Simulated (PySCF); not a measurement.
A side-by-side comparison of computed properties.

First species: C6H12ClFO.
Numbering: `[CH3:1][O:2][C@@H:3]([CH3:4])[C@@H:5]([Cl:6])[CH2:7][CH2:8][F:9]` (hydrogens: H10, H11, H12 on C1; H13 on C3; H14, H15, H16 on C4; H17 on C5; H18, H19 on C7; H20, H21 on C8)

Second species: C₂H₁₂FPSi₃.
SMILES: `[SiH2](P([SiH3])[SiH2]F)CC`

Levels: PBE0/pcSseg-1 for dipole moment, HOMO energy, LUMO energy and HOMO–LUMO gap; GFN2-xTB for rotational constant A and rotational constant C. Geometries: GFN2-xTB. All species are isolated and taken at one optimised geometry, non-relativistic unless stated. Electronic properties by PySCF.

Dipoles, sizes and rotational constants follow the conformer. The torsions of the flexible species, by atom-mapped SMILES:
- `[CH3:1][O:2][C@@H:3]([CH3:4])[C@@H:5]([Cl:6])[CH2:7][CH2:8][F:9]`: C1–O2–C3–C4 70°, O2–C3–C5–Cl6 -66°, C3–C5–C7–C8 170°, C5–C7–C8–F9 -69°
- `[CH3:1][CH2:2][SiH2:3][P:4]([SiH3:5])[SiH2:6][F:7]`: C1–C2–Si3–P4 -179°, C2–Si3–P4–Si5 -172°, Si3–P4–Si6–F7 67°

| property | column X | column Y |
| --- | --- | --- |
| dipole moment | 2.70 D | 1.51 D |
| HOMO energy | -7.60 eV | -7.26 eV |
| LUMO energy | 1.05 eV | -0.65 eV |
| HOMO–LUMO gap | 8.65 eV | 6.61 eV |
| rotational constant A | 1.934 GHz | 1.356 GHz |
| rotational constant C | 0.685 GHz | 0.543 GHz |

Question: Which column belongs to which species?

Answer: Column X is the first species and column Y the second. The first has 21 atoms and 82 electrons, the second 19 and 90.

Question: How does each property change from the first species to the second?

Answer: dipole moment -1.19 D; HOMO energy +0.34 eV; LUMO energy -1.70 eV; HOMO–LUMO gap -2.04 eV; rotational constant A -0.578 GHz; rotational constant C -0.142 GHz.

On the first: The dipole matches unit charges of opposite sign 0.56 Å apart (1 e·Å = 4.8032 D). A dipole of 2.70 D is allowed in C1, and pure rotational transitions are dipole-allowed.

On the second: In atomic units the dipole is 0.59 e·bohr (1 au = 2.5417 D).

Run times: of two timed runs behind this (PBE0/pcSseg-1 NMR shielding; inputs of 19 to 21 atoms), the shorter took 69 s of wall time and the longer 1.7 min, on one thread of Arm Neoverse N1. The hosts were shared with other jobs, which can slow a run.
